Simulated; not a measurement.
Cartesian coordinates (Å):
```xyz
8

O      2.1048     0.4287     0.6014
Si     1.2836     1.4303    -0.4480
C     -0.4839     0.8207    -0.3621
Si    -0.9681    -0.8055    -0.1353
H      1.6262    -0.1844     1.1711
H     -1.2417     1.5048    -0.7400
H     -2.3188    -1.3551    -0.3704
H     -0.0021    -1.8395     0.2834
```
Charge +1, spin multiplicity 2.

Calculation: frozen-core CCSD(T)/cc-pVTZ // B3LYP-D3(BJ)/def2-TZVP. The geometry is that of the parent before the electron was removed.

```json
{
 "HF energy": "-692.68640 Ha",
 "MP2 correlation energy": "-0.58996 Ha"
}
```

Problem. Estimate the CCSD correlation energy, the (T) correction, the total energy and the T1 diagnostic.

Solution. 
```json
{
 "CCSD correlation energy": "-0.62081 Ha",
 "(T) correction": "-0.02856 Ha",
 "CCSD(T) total energy": "-693.33577 Ha",
 "T1 diagnostic": "0.019"
}
```
